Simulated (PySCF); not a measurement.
CH9NSSi2.
SMILES with atom numbers: `[CH3:1][S:2][SiH2:3][SiH2:4][NH2:5]` (hydrogens: H6, H7, H8 on C1; H9, H10 on Si3; H11, H12 on Si4; H13, H14 on N5)

Method: PySCF 2.14.0, PBE0-D3(BJ)/def2-SVP geometry optimisation, gas phase; density fitting, grid level 1; the optimiser is geomeTRIC in internal coordinates, started from a GFN2-xTB structure with every atom displaced at random (about 0.01 Å).

Step 0: E = -29241.7050 eV
```
atom  x, y, z in Å  |  force x, y, z in eV/Å
C1     -3.1176   -0.1359   -0.0655    0.340   1.387  -0.090
S2     -1.6987   -0.9003    0.6964    0.524  -0.620   0.545
Si3    -0.1424    0.2451   -0.2378   -0.538  -0.442   1.024
Si4     1.9173   -0.6097    0.4788   -0.642   0.122   0.175
N5      3.0226    0.4416   -0.2686   -0.229   1.621  -0.336
H6     -3.1709    0.9456    0.1979   -0.040  -0.399  -0.120
H7     -3.0731   -0.2246   -1.1481   -0.108  -0.079  -0.461
H8     -4.0015   -0.6128    0.3077   -0.808  -0.506   0.297
H9     -0.4291    1.6486    0.1450    0.305   0.433   0.081
H10    -0.4303    0.1734   -1.6533    0.155  -0.051  -1.096
H11     1.9921   -0.7180    1.9580   -0.163   0.003   0.341
H12     2.2353   -1.9258   -0.0569   -0.080  -0.766  -0.237
H13     2.9049    1.4538   -0.1437    0.111  -0.515  -0.075
H14     3.9844    0.2038   -0.2177    1.173  -0.187  -0.049
```

**Question.** Estimate the geometry and energy of step 1. (The exact step hangs on the optimiser's Hessian estimate; all steps are aligned on step 0, rigid shifts and turns removed.)

**Answer.** E = -29241.9168 eV, largest force 0.306 eV/Å
```
atom  x, y, z in Å  |  force x, y, z in eV/Å
C1     -3.1874   -0.1263   -0.0489   -0.113  -0.103   0.010
S2     -1.7564   -0.9334    0.7449    0.033   0.059  -0.042
Si3    -0.1970    0.1823   -0.2218    0.196   0.126  -0.133
Si4     1.9332   -0.5658    0.4259   -0.184  -0.222   0.103
N5      3.1049    0.5135   -0.2758    0.133  -0.085   0.067
H6     -3.2278    0.9422    0.1977    0.002   0.067   0.026
H7     -3.1599   -0.2505   -1.1412    0.007  -0.014   0.009
H8     -4.0983   -0.6110    0.3378    0.118   0.018  -0.014
H9     -0.2902    1.6438    0.1216   -0.089  -0.025  -0.017
H10    -0.3406    0.0860   -1.7157   -0.038   0.001   0.085
H11     1.9397   -0.6771    1.9269    0.039   0.000  -0.011
H12     2.1572   -1.9451   -0.1099    0.077   0.062  -0.013
H13     3.0297    1.4882   -0.0073   -0.013   0.122  -0.038
H14     4.0859    0.2381   -0.2419   -0.169  -0.006  -0.033
```

The energy changes by -0.2118 eV. The first-order estimate −F·Δx gives -0.5189 eV and the mean of the old and new forces, exact on a quadratic surface, -0.2126 eV. The step makes an angle of 69° with the force vector and moves no atom by more than 0.188 Å.

The cost below is that of the whole optimisation. The run took 53 s on one thread of an Arm Neoverse V1, on a shared host, and the process peaked at 0.53 GiB of memory.
